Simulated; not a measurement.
Reactions of `N[SiH2]C[SeH]`.

Gas-phase electronic energies from the program, PBE0-D4/def2-TZVP geometries. CCSD(T)/CBS is the MP2 limit (def2-TZVPP, def2-QZVPP) plus CCSD(T) − MP2 in def2-TZVPP, frozen cores. This one scheme is used for every species. DFT in def2-TZVPP. def2 core potentials past Kr. For Ga, Se, Sn outer-core shells are correlated without core-valence functions, which leaves a few kJ/mol of doubt a bond. Scalar relativity is left out up to krypton. Each species was taken in one conformer, which may not be the lowest.

```
                                                                       reaction  MP2/CBS(def2) (kcal/mol)  B2PLYP (kcal/mol)  r2SCAN-D4 (kcal/mol)  CCSD(T)/CBS(def2) (kcal/mol)
                  `N[SiH2]C[SeH]` + `CC(F)OC=N` → `CC(F)[SiH2]N` + `N=COC[SeH]`                      21.3               19.5                  20.4                          20.5
             `N[SiH2]C[SeH]` + `C[O][GaH][OH]` → `C[O][GaH][SeH]` + `N[SiH2]CO`                       8.4                5.3                   4.1                           6.3
                                  `N[SiH2]C[SeH]` + NH₃ → `NC[SeH]` + `N[SiH3]`                      23.5               20.1                  21.5                          22.2
            `N[SiH2]C[SeH]` + `N/C=C/[SiH3]` → `[SiH3]C[SeH]` + `NC(N)=C[SiH3]`                      20.7               19.4                  18.0                          20.0
`N[SiH2]C[SeH]` + `[SiH3][SiH2][SiH3]` → `N[SiH2][SiH2][SiH3]` + `[SiH3]C[SeH]`                       4.1                3.8                   4.4                           4.1
                `N[SiH2]C[SeH]` + `N[SiH](N)F` → `N[SiH2]N[SiH](N)F` + `C[SeH]`                     -15.4              -16.3                 -15.9                         -15.5
       `N[SiH2]C[SeH]` + `[Cl][SnH2][Cl]` → `[Cl][SnH]([Cl])[SeH]` + `C[SiH2]N`                     -31.2              -29.7                 -30.0                         -29.9
                                  `N[SiH2]C[SeH]` + PH₃ → `P[SeH]` + `C[SiH2]N`                     -13.9              -14.6                 -14.9                         -13.5
                            `N[SiH2]C[SeH]` + `N=CO` → `N=C[SiH2]N` + `OC[SeH]`                      26.1               23.9                  25.8                          23.9
          `N[SiH2]C[SeH]` + `S[SiH2][SnH3]` → `N[SiH2][SnH3]` + `S[SiH2]C[SeH]`                       3.5                3.0                   3.6                           3.4
```

Largest T1 diagnostic: 0.015, for `C[O][GaH][OH]`.

Wall-clock times of runs on species here (4 to 14 atoms): PBE0-D4/def2-TZVPP single point (29 runs), 0.46 to 7 s each on 2 to 4 threads, plus one NVIDIA H100 GPU for one of the runs; MP2/def2-QZVPP single point (24 runs), 3.5 to 40 s each on 2 to 4 threads, plus one NVIDIA H100 GPU for one of the runs; PBE0-D4/def2-TZVP relaxation (29 runs), 2.4 to 74 s each on 2 to 4 threads, plus one NVIDIA H100 GPU for 2 of the runs; PBE0-D4/def2-TZVP vibrational analysis (21 runs), 7.5 s to 3.2 min each on 2 to 4 threads, plus one NVIDIA H100 GPU for one of the runs. They ran on various AMD EPYC, Arm Neoverse and Intel Xeon processors (where recorded). Some hosts and some GPUs were shared, and the program was a development build.
